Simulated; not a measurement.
Trial structure: [GeH3(OH)2]−, start shape: trigonal bipyramidal, trans O/O.

```xyz
8

Ge     0.0000     0.0000     0.0000
O      0.0000     0.0000     1.8335
H     -0.8791     0.0000     2.2435
O      0.0000     0.0000    -1.8335
H      0.8791     0.0000    -2.2435
H      1.4885     0.0000     0.0000
H     -0.7443     1.2891     0.0000
H     -0.7443    -1.2891     0.0000
```
Charge -1, spin multiplicity 1.

### Question
Where does a relaxation with PBE0-D3(BJ)/def2-TZVPD, restricted as run take it?

### Answer
After 7 energy evaluations the energy has fallen by 11.4 kcal/mol and the intended bonds are there, in a shape that is trigonal bipyramidal, trans O/O. The end point (Cs): first-order saddle, 150i cm⁻¹. The lowest imaginary mode moves mainly H5. The symmetry of the start probably held the run here.
Displaced along the imaginary mode, the structure relaxes by a further 0.27 kcal/mol and now the bonds are those of the previous point, in a shape that is trigonal bipyramidal, trans O/O (now against before: another conformation, H–Ge–O–H torsions 48/69/70/173° against 0/58/122/180°). The end point (C2): minimum.

Final distances Ge1–O2 1.963 Å, Ge1–O4 1.963 Å, Ge1–H6 1.559 Å, Ge1–H7 1.566 Å, Ge1–H8 1.559 Å; angles at Ge1 86, 86, 91, 91, 92, 92, 118, 118, 125, 175°.

Bonds are judged by distance (1.2 times the sum of covalent radii, 1.32 for bridging hydrogen, 1.5 where pieces are held stiffly; atoms across a flat four-ring of two O, N, S or halogen bridges, and doubly bridged s-block atoms, are not joined).
